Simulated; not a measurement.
Task: The mean radii <r> (bohr) of the occupied orbitals of an atom or ion are listed with their occupations. Method: non-relativistic Kohn-Sham, PBE, spin-polarised, spherical densities, point nucleus; computed with a radial shooting solver on a logarithmic mesh with Libxc functionals.

| orbital | occ. | <r> |
|---|---|---|
| 1s up | 1 | 0.01719 |
| 1s down | 1 | 0.01719 |
| 2s up | 1 | 0.07166 |
| 2s down | 1 | 0.07159 |
| 2p up | 3 | 0.06046 |
| 2p down | 3 | 0.06038 |
| 3s up | 1 | 0.1715 |
| 3s down | 1 | 0.1719 |
| 3p up | 3 | 0.1619 |
| 3p down | 3 | 0.1623 |
| 3d up | 5 | 0.1394 |

Name the element and its charge. Open shells, if any, are filled with parallel spins first.

Result: Z = 88, radium, charge +65: Ra65+ in [Ar] 3d5. The 1s radius gives Z: for a bare nucleus <r> = 1.5/Z, 0.01705 bohr for Z = 88, and screening makes it slightly larger (0.01719 here). The occupations add up to 23, and the charge is Z minus that.

Time and hardware: the calculation behind this needed 0.12 s on one thread (processor not recorded).
